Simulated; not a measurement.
Calculated with an electronic-structure code (gas phase, PBE0-D4/def2-TZVP geometries, no zero-point term in ΔE). CCSD(T)/CBS is the MP2 limit (def2-TZVPP, def2-QZVPP) plus CCSD(T) − MP2 in def2-TZVPP, frozen cores. This one scheme is used for every species. Functionals use def2-TZVPP. HSE06 is defined as in plane-wave codes. For Ti outer-core shells are correlated without core-valence functions, which leaves a few kJ/mol of doubt a bond. Scalar relativity is left out up to krypton. Each species was taken in one conformer, which may not be the lowest.

Consider the formal hydrolysis of a Ti–O bond: `[CH3][Ti-]1([Cl])([Cl])[O]C=CC=[O+]1` + H₂O → `[CH3][Ti]([OH])([Cl])[Cl]` + `O=C/C=C\O`.

`[CH3][Ti-]1([Cl])([Cl])[O]C=CC=[O+]1`:

Cartesian coordinates in Å:
```
C 1.685 -1.558 0.410
Ti 0.130 -1.026 -0.836
Cl -0.703 -3.090 -0.808
Cl 0.813 -0.784 -2.912
O 0.744 0.851 -0.328
C 0.161 1.852 0.157
C -1.185 1.889 0.517
C -1.977 0.780 0.304
O -1.575 -0.323 -0.187
H 2.026 -2.559 0.144
H 1.276 -1.565 1.427
H 2.488 -0.826 0.332
H 0.772 2.753 0.290
H -1.613 2.789 0.932
H -3.040 0.818 0.558
```

H₂O:

Cartesian coordinates in Å:
```
O 0.125 0.368 -0.022
H 0.475 -0.397 -0.484
H -0.601 0.029 0.506
```

`[CH3][Ti]([OH])([Cl])[Cl]`:

Cartesian coordinates in Å:
```
C -0.282 1.256 -0.365
Ti 0.424 -0.618 -0.003
O -0.758 -1.348 1.066
Cl 0.538 -1.608 -1.959
Cl 2.387 -0.350 0.943
H -0.364 1.789 0.586
H 0.411 1.776 -1.032
H -1.267 1.174 -0.834
H -1.088 -2.071 1.598
```

`O=C/C=C\O`:

Z-matrix (Å, degrees):
```
C
C 1 1.428
O 1 1.235 2 123.3
H 1 1.103 2 117.8 3 -180.0
C 2 1.361 1 118.6 3 0.0
H 2 1.080 1 120.8 3 -180.0
O 5 1.306 2 123.5 1 -0.0
H 5 1.088 2 122.4 1 180.0
H 7 1.010 5 105.2 2 -0.0
```

CCSD(T)/CBS gives +46.5 kJ/mol.

Question: Another level gave +39.4 kJ/mol. Which?
A. LC-ωPBE/def2-TZVPP
B. HSE06/def2-TZVPP
C. CCSD/def2-TZVPP
D. BHLYP/def2-TZVPP

Answer: C. CCSD/def2-TZVPP 39.4, HSE06 20.4, LC-ωPBE 14.0, BHLYP 29.4 kJ/mol.

Largest T1 diagnostic among the species: 0.023, so the coupled-cluster value is less sure than usual.

From BLYP to BHLYP (50 % exact exchange), in def2-TZVPP and without D4, ΔE moves by +20.1 kJ/mol. Leaving LDA and LC-ωPBE aside and taking each functional with its dispersion term where it has one, the values, not all of them listed here, spread over 20.2 kJ/mol, from PBE-D4 to BHLYP-D4. LDA lies +10.8 kJ/mol from PBE without D4.

CCSD(T)/CBS has its own doubt, a few kJ/mol and more with outer-core shells, so smaller differences from it don't rank the levels.

Wall times of runs on species here (3 to 15 atoms): CCSD(T)/def2-QZVPP single point, 1.4 s on 2 threads; BHLYP-D4/def2-TZVPP single point (4 runs), 0.25 to 8.5 s each on 2 to 5 threads, plus one NVIDIA H100 GPU for one of the runs; MP2/def2-QZVPP single point (3 runs), 12 to 21 s each on 2 to 5 threads, plus one NVIDIA H100 GPU for one of the runs; PBE0-D4/def2-TZVP vibrational analysis (4 runs), 0.8 s to 4.3 min each on 2 to 5 threads, plus one NVIDIA H100 GPU for one of the runs. They ran on AMD EPYC 7R13 or Intel Xeon Platinum 8488C (where recorded). Some hosts and some GPUs were shared, so the times are rough. The program was a development build.
